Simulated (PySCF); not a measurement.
Computed with PBE-D3(BJ)/def2-TZVP // r2SCAN-D4/def2-TZVP run with PySCF 2.14.0. Gas-phase values, no solvent. One relaxed conformer stands for a flexible species; it need not be the lowest. Excitations are Tamm–Dancoff values on a coarser integration grid. The basis has no diffuse functions, so Rydberg states are missing or too high.

Reference species (SMILES): `C(=C)(N)C` (neutral, multiplicity 1).

| Property | Value |
|---|---|
| T1 excitation (TDA) | 4.08 eV |
| S1 oscillator strength | 0.010 |
| S1–T1 gap (TDA) | 0.96 eV |

After one change: the T1 excitation (TDA) goes up by 0.52 eV; the S1 oscillator strength stays essentially unchanged; the S1–T1 gap (TDA) drops by 0.61 eV.

### Question
Which change was made? The new species is one of these.
(A) `C/C=C\N`
(B) `C=CCN`
(C) `C/C=C/N`

### Answer
B, `C=CCN`
